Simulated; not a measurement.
```yaml
crystal:
  periodic: [false, false, false]
  atoms:
    - {symbol: B, position_ang: [-0.961430, 1.560346, -0.141250]}
    - {symbol: C, position_ang: [-0.460096, -0.041700, 0.827972]}
    - {symbol: B, position_ang: [1.273719, -0.543682, 0.073475]}
    - {symbol: S, position_ang: [1.583990, -2.160536, -1.419654]}
    - {symbol: H, position_ang: [-2.018347, 1.519884, -1.199716]}
    - {symbol: H, position_ang: [-0.251500, 2.851823, 0.117870]}
    - {symbol: H, position_ang: [-0.201880, 0.297261, 2.132544]}
    - {symbol: H, position_ang: [-1.380343, -1.044499, 0.745434]}
    - {symbol: H, position_ang: [2.524606, 0.191285, 0.428222]}
    - {symbol: H, position_ang: [-0.004720, -2.694181, -1.561148]}
basis:
  gaussian: {orbitals: "6-31++G**"}
hamiltonian: {xc: {name: PBEsol}, dispersion: d4}
output: {forces: true}
```

```sh
$ dft run in.yaml --threads 2 --pin off --events-out ev --progress --plain --max-ram 4352MiB
```

Shortened log:

```
Functional definition: PBEsol
1163 factors; their error is unknown
mean field evaluation 1: about -13269.8039 eV, gradient 5.1e1 eV
mean field evaluation 2: about -13243.0718 eV, gradient 9.0e1 eV
mean field evaluation 4: about -13275.8430 eV, gradient 1.8e1 eV
mean field evaluation 8: about -13277.0725 eV, gradient 1.5e-1 eV
mean field evaluation 16: about -13276.9715 eV, gradient 1.1e-3 eV
mean field -13276.97149700 eV, -487.9197030604 hartree, gradient 2.6e-5 eV, S^2 0.000000; 0 other end points of the search recorded, 0 dependent functions left out
reference -13276.97159893 eV, -487.9197068061 hartree; 19, 19 occupied and 97, 97 virtual orbitals, 1163 factors
Total energy: -13277.04939248 eV, -487.9225656662 hartree
Atom 0 at    -0.961430     1.560346    -0.141250 Å, force     0.221801    -0.453010     0.123459 eV/Å
Atom 1 at    -0.460096    -0.041700     0.827972 Å, force     0.424502     0.217754     0.025088 eV/Å
Atom 2 at     1.273719    -0.543682     0.073475 Å, force    -0.290799     0.081718    -0.014398 eV/Å
Atom 3 at     1.583990    -2.160536    -1.419654 Å, force    -3.801904     1.509934     2.113894 eV/Å
Atom 4 at    -2.018347     1.519884    -1.199716 Å, force     2.352014     0.005600     2.395412 eV/Å
Atom 5 at    -0.251500     2.851823     0.117870 Å, force    -1.540913    -2.943839    -0.508949 eV/Å
Atom 6 at    -0.201880     0.297261     2.132544 Å, force    -0.773248    -1.058338    -3.924886 eV/Å
Atom 7 at    -1.380343    -1.044499     0.745434 Å, force     2.874899     3.113639     0.240096 eV/Å
Atom 8 at     2.524606     0.191285     0.428222 Å, force    -2.812691    -1.733098    -0.868941 eV/Å
Atom 9 at    -0.004720    -2.694181    -1.561148 Å, force     3.346339     1.259640     0.419224 eV/Å
Dipole moment:    -0.249558     0.045850     0.176942 e Å
```

Hardware: 2 threads of an Intel Xeon on a shared host. Wall time 5.5 s, peak host memory 0.14 GiB.
